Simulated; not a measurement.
The titanium ion Ti2+, 20 electrons, occupied as [Ar] 3d2 (the NIST ground configuration). Calculated with a radial shooting solver on a logarithmic mesh with Libxc functionals: Dirac Kohn-Sham, PBE, spin-unpolarised, spherical densities, finite nucleus; open shells are shared between the two j in proportion to 2j + 1; Fermi nuclear charge, rms radius 3.5921 fm.

Unscreened Slater integrals over Kohn-Sham orbitals (eV). Large and small components are both included.

integral,value
"F0(3d5/2,3d5/2)",17.555
"F2(3d5/2,3d5/2)",8.0402
"F4(3d5/2,3d5/2)",4.9862
"F0(3d5/2,3d3/2)",17.576
"F2(3d5/2,3d3/2)",8.0495
"G2(3d5/2,3d3/2)",8.0463
"G4(3d5/2,3d3/2)",4.9900
"F0(3d5/2,3p3/2)",19.710
"F2(3d5/2,3p3/2)",9.2015
"G1(3d5/2,3p3/2)",11.482
"G3(3d5/2,3p3/2)",6.8836
"F0(3d5/2,3p1/2)",19.770
"G3(3d5/2,3p1/2)",6.8924
"F0(3d3/2,3d3/2)",17.598
"F2(3d3/2,3d3/2)",8.0589
"F0(3d3/2,3p3/2)",19.738
"F2(3d3/2,3p3/2)",9.2169
"G1(3d3/2,3p3/2)",11.500
"G3(3d3/2,3p3/2)",6.8947
"F0(3d3/2,3p1/2)",19.798
"G1(3d3/2,3p1/2)",11.526
"F0(3p3/2,3p3/2)",22.654
"F2(3p3/2,3p3/2)",11.364
"F0(3p3/2,3p1/2)",22.737
"G2(3p3/2,3p1/2)",11.400
"F0(3p1/2,3p1/2)",22.822

Run time: the run behind this took 0.11 s (wall time) on one thread (processor not recorded).
